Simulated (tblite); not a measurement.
Species: C4H10O2SSi.
Numbering: `[CH3:1][S:2][Si@H:3]([OH:4])[CH2:5][CH2:6][CH:7]=[O:8]` (hydrogens: H9, H10, H11 on C1; H12 on Si3; H13 on O4; H14, H15 on C5; H16, H17 on C6; H18 on C7)

Computed with GFN2-xTB (tblite), gas phase: L-BFGS steps from a force-field or distance-geometry start until the largest atomic force falls under 0.01 eV/Å.

Step 89: E = -729.7649 eV
```
atom  x, y, z in Å  |  force x, y, z in eV/Å
C1      3.4787    0.5040    0.5542   -0.008   0.009   0.000
S2      2.0386    0.5505    1.6587   -0.049   0.030   0.041
Si3     0.5103   -0.1632    0.3352    0.012  -0.012  -0.040
O4      0.8942    0.4474   -1.1147    0.000   0.009   0.006
C5     -1.1277    0.4601    1.0677   -0.007  -0.007   0.008
C6     -2.3113   -0.4473    0.7613    0.005   0.003  -0.002
C7     -2.5247   -0.6674   -0.6981    0.027  -0.011   0.015
O8     -1.7875   -0.2956   -1.5722    0.003  -0.026  -0.012
H9      4.1993    1.2167    0.9387    0.025  -0.003   0.013
H10     3.8993   -0.4951    0.5581    0.015  -0.035  -0.012
H11     3.1628    0.7844   -0.4418    0.016   0.012  -0.043
H12     0.5666   -1.6272    0.2950   -0.019   0.009  -0.001
H13     0.2138    0.4367   -1.7899   -0.012   0.000  -0.015
H14    -1.0244    0.5533    2.1474   -0.052   0.020   0.007
H15    -1.3395    1.4580    0.6791    0.009  -0.018   0.021
H16    -3.2455   -0.0503    1.1735    0.040  -0.008   0.025
H17    -2.1620   -1.4325    1.2139   -0.028   0.003  -0.014
H18    -3.4499   -1.2264   -0.9418    0.023   0.025   0.004
```

Step 90: E = -729.7658 eV
```
atom  x, y, z in Å  |  force x, y, z in eV/Å
C1      3.4739    0.4967    0.5576   -0.022  -0.005   0.009
S2      2.0324    0.5149    1.6617   -0.061   0.036   0.021
Si3     0.5003   -0.1531    0.3168    0.039   0.001  -0.067
O4      0.9029    0.4841   -1.1185   -0.048   0.000   0.018
C5     -1.1305    0.4708    1.0649   -0.014  -0.004  -0.002
C6     -2.3141   -0.4414    0.7713    0.022   0.016  -0.035
C7     -2.5152   -0.6938   -0.6857    0.056   0.002   0.009
O8     -1.7689   -0.3459   -1.5627   -0.004  -0.024   0.055
H9      4.1935    1.1971    0.9650    0.039   0.003   0.006
H10     3.8920   -0.5037    0.5376    0.018  -0.026  -0.024
H11     3.1611    0.8043   -0.4316    0.020   0.007  -0.022
H12     0.5448   -1.6154    0.2472   -0.019  -0.006  -0.001
H13     0.2383    0.4636   -1.8095    0.014   0.001   0.013
H14    -1.0156    0.5652    2.1436   -0.057   0.024  -0.003
H15    -1.3482    1.4678    0.6768    0.010  -0.028   0.024
H16    -3.2504   -0.0333    1.1688    0.051  -0.024   0.018
H17    -2.1664   -1.4165    1.2467   -0.040   0.013  -0.026
H18    -3.4386   -1.2553   -0.9259   -0.005   0.013   0.007
```

Step 91: E = -729.7670 eV
```
atom  x, y, z in Å  |  force x, y, z in eV/Å
C1      3.4717    0.4942    0.5566   -0.022   0.010   0.030
S2      2.0254    0.5105    1.6538   -0.035   0.059   0.067
Si3     0.4941   -0.1460    0.3080    0.010   0.004  -0.064
O4      0.9051    0.4960   -1.1213   -0.013   0.034   0.013
C5     -1.1326    0.4752    1.0669   -0.004   0.007  -0.012
C6     -2.3145   -0.4387    0.7747    0.034   0.032  -0.035
C7     -2.5077   -0.7057   -0.6801    0.037  -0.006  -0.003
O8     -1.7543   -0.3763   -1.5580    0.016  -0.003   0.070
H9      4.1952    1.1807    0.9810    0.035   0.007  -0.010
H10     3.8790   -0.5095    0.5292    0.032  -0.051  -0.044
H11     3.1693    0.8182   -0.4310    0.019   0.002  -0.010
H12     0.5299   -1.6054    0.2282   -0.010  -0.056   0.002
H13     0.2491    0.4752   -1.8187   -0.018  -0.006  -0.023
H14    -1.0136    0.5664    2.1455   -0.050   0.020  -0.004
H15    -1.3532    1.4732    0.6839    0.006  -0.023   0.016
H16    -3.2511   -0.0283    1.1670    0.027  -0.020   0.013
H17    -2.1679   -1.4097    1.2573   -0.035  -0.011  -0.013
H18    -3.4326   -1.2638   -0.9188   -0.029   0.001   0.005
```

Step 92: E = -729.7680 eV
```
atom  x, y, z in Å  |  force x, y, z in eV/Å
C1      3.4706    0.4907    0.5568   -0.014   0.006   0.030
S2      2.0206    0.4997    1.6523   -0.013   0.049   0.032
Si3     0.4882   -0.1409    0.2984    0.014   0.007  -0.063
O4      0.9105    0.5187   -1.1202   -0.039   0.025   0.011
C5     -1.1355    0.4800    1.0658    0.013   0.003  -0.008
C6     -2.3167   -0.4358    0.7793    0.031   0.010  -0.026
C7     -2.5013   -0.7217   -0.6730    0.021   0.002  -0.004
O8     -1.7400   -0.4099   -1.5505    0.021   0.002   0.090
H9      4.1978    1.1663    0.9944    0.012  -0.007  -0.020
H10     3.8727   -0.5159    0.5182    0.014  -0.018  -0.051
H11     3.1750    0.8313   -0.4287    0.021  -0.018   0.041
H12     0.5123   -1.6001    0.2017    0.004  -0.039   0.007
H13     0.2650    0.4935   -1.8271   -0.009  -0.007  -0.016
H14    -1.0121    0.5727    2.1439   -0.045   0.015  -0.006
H15    -1.3590    1.4775    0.6842    0.003  -0.014   0.005
H16    -3.2542   -0.0212    1.1650    0.024  -0.017  -0.001
H17    -2.1743   -1.4021    1.2737   -0.024   0.002  -0.021
H18    -3.4283   -1.2767   -0.9099   -0.032  -0.003   0.001
```

Question: Estimate the geometry and energy of step 93. (The exact step hangs on the optimiser's Hessian estimate; all steps are aligned on step 92, rigid shifts and turns removed.)

Answer: E = -729.7689 eV, largest force 0.075 eV/Å
```
atom  x, y, z in Å  |  force x, y, z in eV/Å
C1      3.4721    0.4921    0.5514   -0.018  -0.042   0.045
S2      2.0215    0.5289    1.6488    0.027   0.026  -0.002
Si3     0.4901   -0.1393    0.3057   -0.007   0.031   0.018
O4      0.9114    0.5169   -1.1122   -0.038   0.039  -0.052
C5     -1.1385    0.4761    1.0691    0.036   0.001  -0.004
C6     -2.3162   -0.4396    0.7739    0.028   0.017   0.028
C7     -2.5011   -0.7164   -0.6766   -0.025   0.001  -0.028
O8     -1.7316   -0.4178   -1.5507    0.055   0.014   0.034
H9      4.2091    1.1616    0.9782    0.023   0.041   0.019
H10     3.8676   -0.5181    0.5237   -0.023  -0.013  -0.051
H11     3.1826    0.8257   -0.4376   -0.003  -0.020   0.026
H12     0.5134   -1.5984    0.2205    0.020  -0.053   0.005
H13     0.2661    0.4896   -1.8193   -0.007  -0.009  -0.025
H14    -1.0256    0.5676    2.1477   -0.015   0.003   0.016
H15    -1.3632    1.4740    0.6913    0.002   0.009  -0.018
H16    -3.2521   -0.0353    1.1692   -0.033   0.027  -0.001
H17    -2.1753   -1.4104    1.2563    0.020  -0.052   0.018
H18    -3.4388   -1.2512   -0.9151   -0.042  -0.022  -0.026
```

The energy changes by -0.0009 eV. The first-order estimate −F·Δx gives -0.0025 eV and the mean of the old and new forces, exact on a quadratic surface, -0.0009 eV. The step makes an angle of 78° with the force vector and moves no atom by more than 0.029 Å.

What follows is the cost of the whole relaxation. Hardware: one thread, Arm Neoverse V1 (aarch64), no GPU, shared host with 32 logical CPUs at a one-minute load of 26. Cost: 1.3 s wall.
